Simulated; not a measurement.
Mulliken charges of C2H5BO2 (`BC(=O)CO`) from r2SCAN/def2-TZVPP (PBE0-D4/def2-TZVP geometry).

```json
{"atom": "B1", "x (Å)": "0.641", "y (Å)": "0.329", "z (Å)": "-0.982", "charge (e)": "-0.106"}
{"atom": "C2", "x (Å)": "0.833", "y (Å)": "-0.624", "z (Å)": "0.293", "charge (e)": "0.132"}
{"atom": "O3", "x (Å)": "1.614", "y (Å)": "-1.415", "z (Å)": "0.739", "charge (e)": "-0.322"}
{"atom": "C4", "x (Å)": "-0.504", "y (Å)": "-0.194", "z (Å)": "0.925", "charge (e)": "0.089"}
{"atom": "O5", "x (Å)": "-0.782", "y (Å)": "0.800", "z (Å)": "-0.119", "charge (e)": "-0.149"}
{"atom": "H6", "x (Å)": "1.321", "y (Å)": "1.309", "z (Å)": "-1.091", "charge (e)": "-0.017"}
{"atom": "H7", "x (Å)": "0.264", "y (Å)": "-0.194", "z (Å)": "-1.999", "charge (e)": "0.006"}
{"atom": "H8", "x (Å)": "-1.266", "y (Å)": "-0.975", "z (Å)": "0.944", "charge (e)": "0.083"}
{"atom": "H9", "x (Å)": "-0.443", "y (Å)": "0.312", "z (Å)": "1.889", "charge (e)": "0.074"}
{"atom": "H10", "x (Å)": "-1.594", "y (Å)": "0.601", "z (Å)": "-0.595", "charge (e)": "0.211"}
```

By hand: the dipole of these point charges (1 e Å = 4.8032 D).

Σ q r = (-0.901, 0.247, 0.104) e Å, of length 0.940 e Å = 4.52 D.

How does the dipole of the full density compare? (Best estimate.)

The calculation gave: (-0.996, 0.236, 0.093) e Å, 4.94 D; the point charges give 0.91 times that, at 2° from its direction.

Point charges leave out the atoms' own dipoles, such as those of lone pairs, and Mulliken's split depends on the basis, so the close match here is no proof of good charges.

Wall times of runs on this molecule (10 atoms): PBE0-D4/def2-TZVPP single point, 3.9 s; PBE0-D4/def2-TZVP relaxation, 45 s; PBE0-D4/def2-TZVP vibrational analysis, 3.2 min. They ran on 2 threads of Arm Neoverse V1. The hosts were shared, so the times are rough. The program was a development build.
